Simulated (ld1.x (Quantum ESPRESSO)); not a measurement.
## Pseudopotential generation for Ti: ultrasoft, PBE, scalar-relativistic.

Input for ld1.x (Quantum ESPRESSO) 7.5:

```
&input
   title='Ti', zed=22., rel=1, dft='PBE', iswitch=3,
   config='[Ar] 3d3 4s1 4p0 4f-2',
   nld=4, rlderiv=3.75, eminld=-2.0, emaxld=5.0, deld=0.02
 /
 &inputp
   pseudotype=3, tm=.true., lloc=-2, rcloc=1.90,
   nlcc=.false.,
   which_augfun='PSQ', rmatch_augfun_nc=.true.,
   file_pseudopw='Ti.UPF', file_wfcaegen='ae.wfc', file_wfcncgen='nc.wfc', file_beta='beta', file_chi='chi', file_wfcusgen='us.wfc'
 /
8
4S  1  0   1.00   0.00  3.20  3.45  0.0
4S  1  0   0.00   0.70  3.20  3.45  0.0
4P  2  1   0.00   0.00  2.65  3.25  0.0
4P  2  1   0.00   1.45  2.65  3.25  0.0
3D  3  2   3.00   0.00  2.35  2.90  0.0
3D  3  2   0.00   3.15  2.35  2.90  0.0
4F  4  3  -2.00   0.50  2.00  2.50  0.0
4F  4  3  -2.00   1.85  2.00  2.50  0.0
 &test
   configts(1)='3d3 4s1 4p0'
 /
```

Command:

```bash
ld1.x < Ti.in > Ti.out
```

The program printed (shortened: banner, matrices, multipoles, cross overlaps and the repeated all-electron block are left out):

```
Program LD1 v.7.5
     --------------------------- All-electron run ----------------------------

     Ti
     scalar relativistic calculation

     atomic number is 22.00
     dft =PBE   lsd =0 sic =0 latt =0  beta=0.20 tr2=1.0E-14
     Exchange-correlation= PBE
                           (   1   4   3   4   0   0   0)
     mesh =1177 r(mesh) = 100.37945 a.u. xmin = -7.00 dx = 0.01250
     1 Ry =  13.60569312 eV, c = 137.03599908

     n l     nl                  e(Ry)          e(Ha)          e(eV)
     1 0     1S 1( 2.00)      -357.6225      -178.8112     -4865.7016
     2 0     2S 1( 2.00)       -39.1879       -19.5939      -533.1784
     2 1     2P 1( 6.00)       -32.3802       -16.1901      -440.5546
     3 0     3S 1( 2.00)        -4.3601        -2.1800       -59.3221
     3 1     3P 1( 6.00)        -2.6242        -1.3121       -35.7047
     3 2     3D 1( 3.00)        -0.1408        -0.0704        -1.9151
     4 0     4S 1( 1.00)        -0.2741        -0.1370        -3.7289
     4 1     4P 1( 0.00)        -0.0821        -0.0411        -1.1172

     final scf error:  8.8E-15 reached in  39 iterations

     Etot =   -1707.049855 Ry,    -853.524927 Ha,  -23225.596471 eV

     Ekin =    1721.394137 Ry,     860.697069 Ha,   23420.760372 eV
     Encl =   -4063.158888 Ry,   -2031.579444 Ha,  -55282.092945 eV
     Eh   =     718.817227 Ry,     359.408613 Ha,    9780.006599 eV
     Exc  =     -84.102330 Ry,     -42.051165 Ha,   -1144.270497 eV

     normalization and overlap integrals

     s(1S/1S) =  1.000000  <r> =   0.0696  <r2> =    0.0065  r(max) =   0.0455
     s(2S/2S) =  1.000000  <r> =   0.3249  <r2> =    0.1248  r(max) =   0.2682
     s(2P/2P) =  1.000000  <r> =   0.2898  <r2> =    0.1036  r(max) =   0.2196
     s(3S/3S) =  1.000000  <r> =   1.0132  <r2> =    1.1860  r(max) =   0.8685
     s(3P/3P) =  1.000000  <r> =   1.0985  <r2> =    1.4266  r(max) =   0.9016
     s(3D/3D) =  1.000000  <r> =   1.9515  <r2> =    5.6027  r(max) =   1.0217
     s(4S/4S) =  1.000000  <r> =   3.7448  <r2> =   16.2852  r(max) =   3.0693
     s(4P/4P) =  1.000000  <r> =   5.4536  <r2> =   35.3577  r(max) =   4.1953

     ------------------------ End of All-electron run ------------------------

     --------------------- Generating US pseudopotential ---------------------

      Generating local potential from pseudized AE potential:
      Matching radius rcloc =   1.9000
      Enforcing V''(0)=0 (lloc=-2)

      Local pseudo, rcloc= 1.885 Estimated cut-off energy=     9.02 Ry
      Wfc-us  4S rcutus= 3.435  Estimated cut-off energy=     3.89 Ry
      Wfc-us  4S rcutus= 3.435  Estimated cut-off energy=     6.71 Ry
      Wfc-us  4P rcutus= 3.267  Estimated cut-off energy=     6.73 Ry
      Wfc-us  4P rcutus= 3.267  Estimated cut-off energy=    10.59 Ry
      Wfc-us  3D rcutus= 2.883  Estimated cut-off energy=    13.90 Ry
      Wfc-us  3D rcutus= 2.883  Estimated cut-off energy=    17.20 Ry
      Wfc-us  4F rcutus= 2.482  Estimated cut-off energy=    22.78 Ry
      Wfc-us  4F rcutus= 2.482  Estimated cut-off energy=    24.05 Ry

     Q pseudized with Bessel functions
     Expected ecutrho=     132.2424 due to l1=  3   l2=  3

     ------------------- End of pseudopotential generation -------------------

     Computing logarithmic derivative in   3.77246
     Computing logarithmic derivative in   3.77246
     Computing the partial wave expansion
     R is outside the sphere for l=    0 j= 0.00
     R is outside the sphere for l=    0 j= 0.00
     R is outside the sphere for l=    1 j= 0.00
     R is outside the sphere for l=    1 j= 0.00
     R is outside the sphere for l=    2 j= 0.00
     R is outside the sphere for l=    2 j= 0.00
     R is outside the sphere for l=    3 j= 0.00
     R is outside the sphere for l=    3 j= 0.00

     ---------------------- Testing the pseudopotential ----------------------

     Ti
     scalar relativistic calculation

     atomic number is 22.00   valence charge is  4.00
     dft =PBE   lsd =0 sic =0 latt =0  beta=0.20 tr2=1.0E-14
     mesh =1177 r(mesh) = 100.37945 xmin = -7.00 dx = 0.01250

     n l     nl             e AE (Ry)        e PS (Ry)    De AE-PS (Ry)
     3 2     3D   1( 3.00)       -0.14076       -0.14076        0.00000
     1 0     4S   1( 1.00)       -0.27407       -0.27407        0.00000
     2 1     4P   1( 0.00)       -0.08211       -0.08211       -0.00000

     eps = 3.0E-16  iter =  6

     Etot =   -1707.049855 Ry,    -853.524927 Ha,  -23225.596471 eV
     Etotps =    -6.509353 Ry,      -3.254676 Ha,     -88.564259 eV

     Ekin =       2.677226 Ry,       1.338613 Ha,      36.425518 eV
     Encl =     -18.018379 Ry,      -9.009189 Ha,    -245.152531 eV
     Ehrt =       6.436142 Ry,       3.218071 Ha,      87.568169 eV
     Ecxc =      -2.133843 Ry,      -1.066921 Ha,     -29.032409 eV
     Epseu=       4.529501 Ry,       2.264750 Ha,      61.626994 eV

     ---------------------- End of pseudopotential test ----------------------
```

Generation and configuration tests took about 2.2 s on one core of a shared server CPU.
